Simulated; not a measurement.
Species: Th V. Configuration: [Rn].

All-electron calculation, Dirac Kohn-Sham, PBE, spin-unpolarised, spherical densities, finite nucleus; Fermi nuclear charge, rms radius 5.7848 fm. Program: a radial shooting solver on a logarithmic mesh with Libxc functionals.

Energy parts (hartree):
total: -26519.7322
kinetic: 32069.5658
electron-nucleus: -67952.1671
Hartree: 9821.2185
exchange-correlation: -458.3494

Orbitals (lengths in bohr, moments of r in powers of bohr; <r^-3> diverges for s and p1/2):
| orbital | occ. | eigenvalue (hartree) | <r^-3> | <r> | small-component weight |
|---|---|---|---|---|---|
| 1s1/2 | 2 | -4031.317 | - | 0.01411 | 1.21e-01 |
| 2s1/2 | 2 | -747.8006 | - | 0.05847 | 2.84e-02 |
| 2p1/2 | 2 | -721.2675 | - | 0.04746 | 2.85e-02 |
| 2p3/2 | 4 | -595.1238 | 32620 | 0.05741 | 2.43e-02 |
| 3s1/2 | 2 | -188.3078 | - | 0.1521 | 9.71e-03 |
| 3p1/2 | 2 | -176.1047 | - | 0.1430 | 9.67e-03 |
| 3p3/2 | 4 | -147.2145 | 8014 | 0.1610 | 8.44e-03 |
| 3d3/2 | 4 | -127.4852 | 1422 | 0.1390 | 8.33e-03 |
| 3d5/2 | 6 | -121.5553 | 1108 | 0.1443 | 8.02e-03 |
| 4s1/2 | 2 | -48.24936 | - | 0.3316 | 3.49e-03 |
| 4p1/2 | 2 | -42.76096 | - | 0.3303 | 3.39e-03 |
| 4p3/2 | 4 | -35.31530 | 2086 | 0.3663 | 2.92e-03 |
| 4d3/2 | 4 | -26.46159 | 345.2 | 0.3643 | 2.71e-03 |
| 4d5/2 | 6 | -25.08396 | 262.0 | 0.3752 | 2.59e-03 |
| 4f5/2 | 6 | -13.47234 | 63.49 | 0.3676 | 2.25e-03 |
| 4f7/2 | 8 | -13.12111 | 59.58 | 0.3731 | 2.20e-03 |
| 5s1/2 | 2 | -11.56788 | - | 0.6982 | 1.09e-03 |
| 5p1/2 | 2 | -9.47388 | - | 0.7286 | 9.99e-04 |
| 5p3/2 | 4 | -7.76698 | 476.6 | 0.8073 | 8.42e-04 |
| 5d3/2 | 4 | -4.68894 | 64.18 | 0.9124 | 6.57e-04 |
| 5d5/2 | 6 | -4.43711 | 48.12 | 0.9405 | 6.23e-04 |
| 6s1/2 | 2 | -2.86641 | - | 1.520 | 2.74e-04 |
| 6p1/2 | 2 | -2.24825 | - | 1.677 | 2.25e-04 |
| 6p3/2 | 4 | -1.93911 | 85.52 | 1.864 | 1.85e-04 |
| 5f5/2 | 0 | -1.33178 | 5.145 | 1.447 | 2.77e-04 |
| 5f7/2 | 0 | -1.30482 | 4.753 | 1.473 | 2.67e-04 |
| 7s1/2 | 0 | -1.07115 | - | 3.160 | 7.66e-05 |

The highest occupied level is 6p3/2 at -52.766 eV. The density falls to 0.001 e/bohr^3 at r = 3.50 bohr.

The calculation behind this needed 0.17 s (wall time) on one thread (processor not recorded).
